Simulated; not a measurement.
PBE against PBE0 for RuS. Each level is taken at its own relaxed geometries (where no basis is named, def2-TZVP with def2 ECPs; DFT functionals carry a dispersion term only where D3 is named).

The structure compared is the lowest at PBE0 among those that both levels reach and that pass the checks made (modes over 15 cm⁻¹, clear bonding, no singlet with degenerate open orbitals and, where defined, T1 under 0.022 for singlets or 0.03 for open shells and <S²> within 0.1 of the pure value). Its geometry at PBE0:

```xyz
2

Ru     0.0121    -0.0173    -1.0338
S     -0.0121     0.0173     1.0338
```
Charge 0, spin multiplicity 5.

| quantity | PBE | r2SCAN | r2SCANh | B3LYP (VWN5) | PBE0 | CAM-B3LYP |
|---|---|---|---|---|---|---|
| septet above quintet (kcal/mol) | ___ | 33.3 | 32.5 | 41.2 | 37.5 | 39.8 |
| mean S–Ru bond of the quintet (Å) | ___ | 2.070 | 2.066 | 2.090 | 2.068 | 2.071 |
| highest mode of the quintet (cm⁻¹) | ___ | 523 | 527 | 503 | 525 | 527 |

Problem. Estimate the withheld PBE values from the levels shown.

Solution. 
- septet above quintet (kcal/mol), PBE: 41.4
- mean S–Ru bond of the quintet (Å), PBE: 2.081
- highest mode of the quintet (cm⁻¹), PBE: 507

PBE − PBE0: septet above quintet (kcal/mol) +3.8; mean S–Ru bond of the quintet (Å) +0.013; highest mode of the quintet (cm⁻¹) -18.

Energy differences are electronic, without zero-point terms. Open shells are unrestricted. Multiplicity 1 is left out (<S²> = 2.020 at PBE0). Multiplicity 3 is left out (<S²> = 3.015 at PBE0). The multiplicity alone is fixed; the levels may sit in different spatial states. CCSD(T) was run as well and its T1 diagnostic is 0.043 or more at all its ends: a warning sign that the checks above can't see in DFT.

PBE0 is itself an approximate functional, so these are differences between two approximations. Differences are taken before rounding.
Like structures have the same bonds, angles within 12° and torsions within 30°; open shells and d-metal species must also agree within 0.045 Å and 12 % in the top mode, and such a diatomic may not be both longer by over 0.015 Å and stiffer by over 3 % at one level, to screen out the grossest mismatches of electronic state.
Spin–orbit coupling is left out, which matters for heavy atoms.
Bonds are judged by distance (1.2 times the sum of covalent radii, 1.32 for bridging hydrogen, 1.5 where pieces are held stiffly; atoms across a flat four-ring of two O, N, S or halogen bridges, and doubly bridged s-block atoms, are not joined).
